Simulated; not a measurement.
Po XXXIV, configuration [Kr] 4d10 4f5.

Method: Dirac Kohn-Sham, LB94 model potential, spin-unpolarised, spherical densities, finite nucleus; open shells fill j = l - 1/2 first; Fermi nuclear charge, rms radius 5.5628 fm; computed with a radial shooting solver on a logarithmic mesh with Libxc functionals.

Energy parts (eV):
kinetic: 695763.00
electron-nucleus: -1436005.23
Hartree: 160327.39
(The LB94 potential has no energy functional, so no total or exchange-correlation energy is given.)

Orbitals (lengths in bohr, moments of r in powers of bohr; r(max) is where P^2 peaks):
orbital  occ.  eigenvalue (eV)       <r^4>  <1/r>      <r>    r(max)  small-component weight
1s1/2       2        -94554.58   3.121e-07  105.2  0.01552  0.009473                1.03e-01
2s1/2       2        -18071.83  0.00004418  26.15  0.06458   0.05542                2.40e-02
2p1/2       2        -17440.23  0.00002581  26.15  0.05279   0.04032                2.41e-02
2p3/2       4        -14965.52  0.00004292  20.56  0.06197   0.04830                2.11e-02
3s1/2       2        -5311.375    0.001561  9.606   0.1674    0.1559                8.14e-03
3p1/2       2        -5022.012    0.001341  9.531   0.1579    0.1450                8.11e-03
3p3/2       4        -4462.642    0.001930  8.074   0.1742    0.1609                7.23e-03
3d3/2       4        -3984.896    0.001250  7.969   0.1511    0.1246                7.11e-03
3d5/2       6        -3866.547    0.001391  7.650   0.1560    0.1290                6.88e-03
4s1/2       2        -2075.247     0.02882  4.269   0.3560    0.3428                3.09e-03
4p1/2       2        -1947.990     0.02911  4.187   0.3538    0.3386                3.02e-03
4p3/2       4        -1793.036     0.03937  3.685   0.3830    0.3679                2.70e-03
4d3/2       4        -1585.211     0.03932  3.547   0.3762    0.3541                2.55e-03
4d5/2       6        -1554.204     0.04264  3.438   0.3846    0.3625                2.47e-03
4f5/2       5        -1293.561     0.03652  3.237   0.3608    0.3024                2.21e-03
4f7/2       0        -1285.019     0.03780  3.198   0.3645    0.3058                2.18e-03
5s1/2       0        -1092.992      0.2994  2.264   0.6504    0.6553                1.42e-03
5p1/2       0        -1036.106      0.3216  2.209   0.6595    0.6641                1.38e-03
5p3/2       0        -978.3637      0.4023  2.025   0.6983    0.7074                1.28e-03

The highest occupied level is 4f5/2 at -1293.6 eV. Summed over all electrons, <r^2> = 4.223 bohr^2, which gives a Langevin (diamagnetic) susceptibility term of -3.34 x 10^-6 cm^3/mol. For comparison, the ionisation energy in NIST's Atomic Spectra Database is 1320 eV (theoretical). In exact Kohn-Sham theory the highest level is minus the ionisation energy; the functional's error, spin-orbit coupling or QED terms that a run lacks, the filling of open shells and the uncertainty of a tabulated value can all part the two. The electron density at the nucleus is 3.215e+06 e/bohr^3. The density falls to 0.001 e/bohr^3 at r = 1.11 bohr.

Beside tabulated values, note that spin-unpolarised runs miss the spin-polarisation part of the exchange energy of open shells.

Run time: the calculation behind this took 0.09 s of wall time on one thread (processor not recorded).
